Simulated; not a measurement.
The americium ion Am3+, 92 electrons, occupied as [Rn] 5f6 (the NIST ground configuration). Calculated with a radial shooting solver on a logarithmic mesh with Libxc functionals: scalar-relativistic Kohn-Sham, Wu-Cohen GGA, spin-unpolarised, spherical densities, point nucleus. Some entries of the table are withheld. Estimate them.

orbital  occ.  eigenvalue (eV)  <r> (bohr)
1s          2        -125680.1     0.01299
2s          2              (1)     0.05452
2p          6        -19537.28     0.05131
3s          2        -6094.462      0.1408
3p          6        -4917.950      0.1459
3d         10        -3952.479      0.1329
4s          2        -1602.121      0.3038
4p          6        -1218.638         (2)
4d         10        -851.7918         (3)
4f         14              (4)      0.3338
5s          2        -381.6748      0.6254
5p          6        -261.1228         (5)
5d         10        -139.3277         (6)
6s          2         -77.8245       1.368
6p          6         -48.7715       1.679
5f          6         -29.5741       1.243
6d          0         -22.9290       2.424
7s          0         -22.7988       3.126

Answer. 
(1) 2s eigenvalue (eV): -23812.37
(2) 4p <r> (bohr): 0.3289
(3) 4d <r> (bohr): 0.3406
(4) 4f eigenvalue (eV): -469.2894
(5) 5p <r> (bohr): 0.7060
(6) 5d <r> (bohr): 0.8224

The run behind this took 0.23 s of wall time on one thread (processor not recorded).
